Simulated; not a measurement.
Excited configurations of Fr I: one electron is placed in a higher orbital outside [Rn]. The ground configuration is [Rn] 7s1. Calculated with a radial shooting solver on a logarithmic mesh with Libxc functionals: scalar-relativistic Kohn-Sham, r2SCAN, spin-polarised, spherical densities, finite nucleus; open shells are filled with parallel spins first (spin-orbit coupling, left out, can overturn this in heavy ions); meta-GGA in the generalised Kohn-Sham scheme; Fermi nuclear charge, rms radius 5.6951 fm. Excitation = E - E(ground); binding = E(ion) - E, where the ion is the core of charge +1; n* = 1/sqrt(2 binding) in atomic units, and the quantum defect is n - n*.

outer orbital,excitation (eV),binding (eV),n*,quantum defect,eigenvalue (eV),<r> (bohr)
6d,2.033,1.917,2.664,3.336,-0.634,7.451
7p,1.600,2.350,2.406,4.594,-1.363,8.123
7d,2.775,1.175,3.403,3.597,-0.618,15.35

The Delta-SCF ionisation energy is 3.950 eV (NIST Atomic Spectra Database: 4.073 eV, measured). Self-interaction in the functional shifts the binding energies and quantum defects, so they are the method's values and not measured ones.

Cost: 5 timed runs behind this needed 0.28 to 0.74 s of wall time each (median 0.31 s), on one thread (processor not recorded).
